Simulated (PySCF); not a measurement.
F$_{2}$Sn, charge -1, doublet, at a GFN2-xTB geometry (such geometries of metal compounds can be far from the true shape) (a state made from the parent by changing its charge; the spin is typed, not shown lowest) (core potentials on Sn).

PySCF was given this input:
```python
from pyscf import gto, scf, dft

mol = gto.Mole()
mol.atom = '''
    Sn    0.01391959   -0.00751882    0.33026563
    F     0.87048971    1.67444647   -0.91807744
    F    -0.94782076   -1.63267523   -0.91673164
'''
mol.basis = 'def2-svp'
mol.ecp = {'Sn': 'def2-svp'}
mol.charge = -1
mol.spin = 1
mol.verbose = 4
mol.build()

mf = dft.UKS(mol)
mf.xc = 'wb97x'
mf.kernel()
```

Problem. What does this run give for the <S^2>, number of basis functions, HOMO energy, total energy, nuclear repulsion energy, Mulliken (on the basis functions themselves) charges in atom order?

Solution. 
```
Item                                                                                       Value
------------------------------------------------------------------  ----------------------------
<S^2>                                                                                      0.753
number of basis functions                                                                     54
HOMO energy                                                                             -1.14 eV
total energy                                                                        -413.8857 Eh
nuclear repulsion energy                                                             103.9584 Eh
Mulliken (on the basis functions themselves) charges in atom order  Sn1 0.17, F2 -0.59, F3 -0.59
```

These values belong to the state on which the SCF converged, which isn't shown to be the lowest.
